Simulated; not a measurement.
**Four-centre ligand exchange**

Start structure (CH6BBr, singlet), relaxed at PBE0-D4/def2-TZVP:

| atom | x (Å) | y (Å) | z (Å) |
| --- | --- | --- | --- |
| B1 | -0.3867 | -1.7877 | -0.4615 |
| Br2 | 0.3544 | -1.8744 | -2.2015 |
| H3 | -1.5262 | -1.4661 | -0.3595 |
| H4 | 0.3139 | -2.0746 | 0.4545 |
| H5 | 0.5536 | 1.0548 | -0.4603 |
| C6 | 0.2489 | 1.4397 | 0.5131 |
| H7 | -0.4290 | 2.2808 | 0.3715 |
| H8 | -0.2594 | 0.6599 | 1.0811 |
| H9 | 1.1306 | 1.7676 | 1.0627 |

The step: BH₂Br ([BH2][Br]) + CH₄ → CH₅B ([BH2][CH3]) + HBr; bonds formed: B1–C6, Br2–H5; bonds broken: B1–Br2, H5–C6. Basis: def2-TZVPP and def2-QZVPP; cores frozen in the correlated methods. Filled d shells of the heavier atoms are correlated. The def2 sets are not built for correlating such inner shells, so the correlated values are less sure here. Extrapolation: Hartree–Fock as exp(−7.88 √X), correlation as X^−2.97. Energies below are by CCSD(T) at an estimated basis limit (MP2 extrapolated from triple and quadruple zeta, plus CCSD(T) − MP2 in triple zeta).

**Question.** What are the electronic barrier and the energy of the step, from the start structure to the end structure? (To be estimated.)

**Answer.** The calculation gives: Barrier 1.552 eV; step energy 0.886 eV (uphill); reverse barrier, their difference, 0.666 eV. Barrier and step energy count from the start structure, the reverse barrier from the end structure.

The saddle point: One imaginary mode of 716i cm⁻¹.
```json
{"pair": "B1–C6", "start (Å)": "3.43", "saddle (Å)": "1.68", "end (Å)": "1.56"}
{"pair": "Br2–H5", "start (Å)": "3.41", "saddle (Å)": "1.63", "end (Å)": "1.42"}
{"pair": "B1–Br2", "start (Å)": "1.89", "saddle (Å)": "2.32", "end (Å)": "2.76"}
{"pair": "H5–C6", "start (Å)": "1.09", "saddle (Å)": "1.51", "end (Å)": "3.16"}
```

Zero-point energy (harmonic, PBE0-D4): ZPE is 1.800 eV at the start and 1.760 eV at the saddle, so the barrier goes from 1.552 to 1.512 eV.

No T1 diagnostic of these runs exceeds 0.010. The start structure is not quite a true minimum (one mode of 43i cm⁻¹). The end structure is not quite a true minimum (one mode of 69i cm⁻¹).

Labels in which every atom is bracketed show which atoms are joined, not bond orders.

For scale, one of the runs: CCSD(T)/def2-TZVPP, 194 basis functions, launched by `dft run in.yaml --threads 4 --pin off --events-out ev --progress --plain --max-ram 9574MiB`. The run took 59 s on 4 CPU threads of an Intel Xeon (shared host), with 2.3 GiB of host memory at its peak.
